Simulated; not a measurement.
Reactions of CH6OSiTe (`OC([SiH3])[TeH]`).

Calculated with an electronic-structure code (gas phase, PBE0-D4/def2-TZVP geometries, no zero-point term in ΔE). CBS: MP2 limit from def2 TZ/QZ plus the TZ coupled-cluster correction, frozen cores. This one scheme is used for every species. DFT in def2-TZVPP. def2 core potentials past Kr. For Br, Ga, Ge, Sb, Te outer-core shells are correlated without core-valence functions, which leaves a few kJ/mol of doubt a bond. Scalar relativity is left out up to krypton. Each species was taken in one conformer, which may not be the lowest.

```
                                                                              reaction  r2SCAN-D4 (kJ/mol)
                                 `OC([SiH3])[TeH]` + `N#CO` → `N#CO[SiH3]` + `OC[TeH]`                -101
                      `OC([SiH3])[TeH]` + `[OH][SbH2]` → `[SiH3][O][SbH2]` + `OC[TeH]`                -108
                                                   `OC([SiH3])[TeH]` → `O[SiH2]C[TeH]`                -199
      `OC([SiH3])[TeH]` + `[OH][Ga]([Cl])[Cl]` → `[SiH3][O][Ga]([Cl])[Cl]` + `OC[TeH]`                -106
                                       `OC([SiH3])[TeH]` + HBr → `OC([SiH3])Br` + H₂Te                   4
                `OC([SiH3])[TeH]` + `O[CH2][GeH3]` → `OC[TeH]` + `O[CH]([SiH3])[GeH3]`                  -2
                       `OC([SiH3])[TeH]` + `OC(O)(O)F` → `OC(O)(F)O[SiH3]` + `OC[TeH]`                 -97
`OC([SiH3])[TeH]` + `[CH3][Al]([OH])[SiH3]` → `[CH3][Al]([SiH3])[O][SiH3]` + `OC[TeH]`                -119
                                    `OC([SiH3])[TeH]` + HCl → `[SiH3]C(Cl)[TeH]` + H₂O                 -22
                                              `OC([SiH3])[TeH]` → `OC[TeH]` + `[SiH2]`                 243
```

Question: Give the CCSD(T)/CBS values in the same order. (An estimate is asked.)

Answer: the program gave: -101, -108, -206, -107, 13, 1, -95, -117, -34, 227 kJ/mol.

Largest T1 diagnostic: 0.014, for `[OH][SbH2]`.

Wall times of runs on species here (2 to 14 atoms): PBE0-D4/def2-TZVPP single point (22 runs), 0.2 to 6.5 s each; r2SCAN-D4/def2-TZVPP single point (22 runs), 0.45 to 10 s each; PBE0-D4/def2-TZVP relaxation (22 runs), 0.65 s to 3.7 min each; PBE0-D4/def2-TZVP vibrational analysis (17 runs), 0.8 s to 2.8 min each; CCSD(T)/def2-TZVPP single point (22 runs), 0.25 s to 8.2 min each. They ran on 2 to 4 threads of various AMD EPYC, Arm Neoverse and Intel Xeon processors (where recorded). Some hosts were shared, so the times are rough. The program was a development build.
